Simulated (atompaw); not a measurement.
# How hard is this neon (Ne) PAW (atompaw) potential?

- Element: neon
- Generator: atompaw 4.2.0.5
- Type: PAW
- Functional: PBEsol
- Relativity: scalar-relativistic
- Frozen core: [He]
- Valence charge: 8
- Reference configuration: 2s2 2p4.5 (charge +1.5)
- Partial waves: 2s (bound): rc 1.50 bohr; 2s channel at -4.2 Ry: rc 1.50 bohr; 2p (bound): rc 1.50 bohr; 2p channel at -2.4 Ry: rc 1.50 bohr
- Local potential: troulliermartins scheme with l = 2 at 0 Ry, radius 1.10 bohr
- Core correction: smooth core density matched at 0.95 bohr
- Augmentation charge: gaussian compensation charge, radius 1.15 bohr; PAW radius 1.50 bohr; waves and projectors: custom polynom vanderbiltortho

The pseudo-atom Hamiltonian at the reference potential is diagonalised in spherical Bessel functions j_l(qr) that vanish at 20 bohr, with q² up to the cutoff. All-electron valence levels (Ry): 2s -4.8713, 2p -3.1622.

Task: How do the lowest levels (Ry) of each channel move with the cutoff, and are there ghosts?

Result:

```csv
cutoff (Ry),s #1,s #2,p #1,p #2,d #1,f #1,f #2,Σ f·Δε (mRy)
8,-4.5099,-0.7714,-1.6568,-0.4134,-0.2907,-0.1369,-0.0313,7497.0
15,-4.8314,-0.8177,-2.8148,-0.5286,-0.2923,-0.1369,-0.0313,1643.3
25,-4.8706,-0.8244,-3.1450,-0.5583,-0.2930,-0.1369,-0.0313,78.9
40,-4.8711,-0.8245,-3.1610,-0.5602,-0.2933,-0.1369,-0.0313,6.1
55,-4.8713,-0.8245,-3.1618,-0.5603,-0.2934,-0.1369,-0.0313,1.8
80,-4.8713,-0.8245,-3.1622,-0.5603,-0.2935,-0.1369,-0.0313,0.3
400,-4.8713,-0.8245,-3.1622,-0.5603,-0.2935,-0.1369,-0.0313,0.0
```

Result: no extra level below or beside the all-electron valence levels (s, p, d, f tested); 10 mRy is reached at 35 Ry and 1 mRy at 60 Ry.

The atompaw run behind this needed 0.42 s of wall time on one thread (processor not recorded).
